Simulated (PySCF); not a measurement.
N2, charge +1, doublet, geometry from GFN2-xTB (a state made from the parent by changing its charge; the spin is typed, not shown lowest).

Input for PySCF:
```python
from pyscf import gto, scf, dft

mol = gto.M(
    atom='''
N    -0.00000000   -0.00000000   -0.53416778
N     0.00000000    0.00000000    0.53416778
''',
    basis='6-31g',
    charge=1,
    spin=1,
    verbose=4,
)

mf = dft.UKS(mol)
mf.xc = 'pbe'
mf.disp = 'd3bjm'
mf.kernel()
mf.analyze()
```

### Question
What is the computed nuclear repulsion energy (PBE-D3BJM/6-31G run with PySCF)?

### Answer
24.2711 Eh

### Question
What number of basis functions does PBE-D3BJM/6-31G give?

### Answer
18

### Question
What HOMO energy does PBE-D3BJM/6-31G give?

### Answer
-22.83 eV

### Question
Estimate the <S^2> that PBE-D3BJM/6-31G returns for this input.

### Answer
0.751

### Question
Give the total energy at the level PBE-D3BJM/6-31G.

### Answer
-108.7857 Eh

These values belong to the state on which the SCF converged, which isn't shown to be the lowest.
